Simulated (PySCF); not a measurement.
Spectrum to structure. Method: TDDFT CAM-B3LYP/def2-SVPD, vertical, gas phase, core orbitals frozen in the response in PySCF. Geometries: GFN2-xTB, one conformer each.

```
state  E (eV)  λ (nm)       f
   S1    5.15   240.9  0.0092
   S2    5.62   220.6  0.0029
   S3    6.29   197.1   0.036
   S4    6.53   189.7   0.021
   S5    6.75   183.8   0.022
   S6    6.83   181.6   0.025
   S7    6.97   178.0   0.014
   S8    7.10   174.6  0.0065
```

Triplets computed (Tamm–Dancoff): 4.46, 4.94, 5.36 eV.

Orbital energies (eV): HOMO-3 -10.42, HOMO-2 -9.02, HOMO-1 -8.68, HOMO -8.09, LUMO 0.34, LUMO+1 1.26, LUMO+2 1.39.

Task: Which candidate is it? All have the formula C3H9FN2Si2.
A. `[H]/N=C\C=C/N([SiH3])[SiH2]F`
B. `[C@H](C[SiH2]C#N)(F)[SiH2]N`
C. `C=C(F)CN1[SiH2]N[SiH2]1`

Result: C. Its S1 lies at 5.15 eV; the nearest of the others has S1 at 4.78 eV. S1 is HOMO→LUMO (93%). Löwdin shares by element: HOMO nitrogen 63%, carbon 14% or more (atoms not listed hold the other 24%); LUMO silicon 38%, nitrogen 7% or more, hydrogen 7% or more (atoms not listed hold the other 47%). At the same level the other candidates give, for their lowest levels:
- `N#C[SiH2]C[C@@H](F)[SiH2]N`: 6.51 eV (f 0.020); 7.18 eV (f 0.002); 7.31 eV (f 0.013); 7.44 eV (f 0.073); 7.49 eV (f 0.008); T1 6.01 eV; HOMO -9.23, LUMO 0.53 eV
- `[H]/N=C\C=C/N([SiH3])[SiH2]F`: 4.78 eV (f 0.024); 5.19 eV (f 0.455); 5.50 eV (f 0.004); 5.84 eV (f 0.004); 6.54 eV (f 0.021); T1 3.19 eV; HOMO -7.86, LUMO -0.01 eV

Conformer computed: `[CH2:1]=[C:2]([F:3])[CH2:4][N:5]1[SiH2:6][NH:7][SiH2:8]1`: C1–C2–C4–N5 -100°, C2–C4–N5–Si6 -78°.

Run times: 3 timed runs behind this (TDDFT CAM-B3LYP/def2-SVPD; inputs of 17 atoms) took 71 s to 3.6 min of wall time each, on one thread of AMD EPYC or Arm Neoverse N1 (where recorded). Some hosts were shared with other jobs, which can slow a run.
